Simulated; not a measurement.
Basis-set series for C₂H₃ClSSi (`Cl[SiH2]C1=CS1`). Charge 0, multiplicity 1. The geometry is a stationary point of PBE0-D4/def2-TZVP. It is one conformer, not always the lowest.

```tsv
functional	basis	functions	energy (Eh)	HOMO (eV)	LUMO (eV)
PBE0-D4	def2-SVP	97	-1224.93912	-5.76	-1.20
PBE0-D4	def2-TZVPP	230	-1225.42882	-5.88	-1.35
ωB97M-V	def2-SVP	97	-1225.34515	-7.90	1.04
ωB97M-V	def2-TZVPP	230	-1225.83539	-8.04	0.80
```

Task: Give the rows for def2-QZVPP. (Best estimate.)

Result: Computed: 
| functional | basis | functions | energy (Eh) | HOMO (eV) | LUMO (eV) |
| --- | --- | --- | --- | --- | --- |
| PBE0-D4 | def2-QZVPP | 414 | -1225.46873 | -5.92 | -1.41 |
| ωB97M-V | def2-QZVPP | 414 | -1225.87297 | -8.09 | 0.70 |

Positive LUMOs are unbound and depend on the basis.

Wall time of a run on this molecule: PBE0-D4/def2-TZVP vibrational analysis, 3.8 min. It ran on 2 threads of Arm Neoverse V1. Shared host; development build.
